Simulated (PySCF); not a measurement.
Method: TPSSh-D3(BJ)/def2-TZVP // B3LYP-D3(BJ)/def2-TZVP (PySCF 2.14.0). Isolated molecules, 0 K electronic values unless said otherwise. One relaxed conformer stands for a flexible species; it need not be the lowest. Delta-SCF ions had no search for a lower state. 

Reference species (SMILES): `c1cc[sH+]c1` (not the most basic site) (charge +1, multiplicity 1).

vertical ionisation energy (Delta-SCF): 14.98 eV
S1 oscillator strength: 0.034

Changed species: `C1SC=C[CH+]1` (proton added at C3; the reference has proton added at S4).

**Question.** Give the shifts of the vertical ionisation energy (Delta-SCF) and S1 oscillator strength.

**Answer.** the vertical ionisation energy (Delta-SCF) rises by 0.62 eV, to 15.60 eV; the S1 oscillator strength goes up by 0.152, to 0.186.
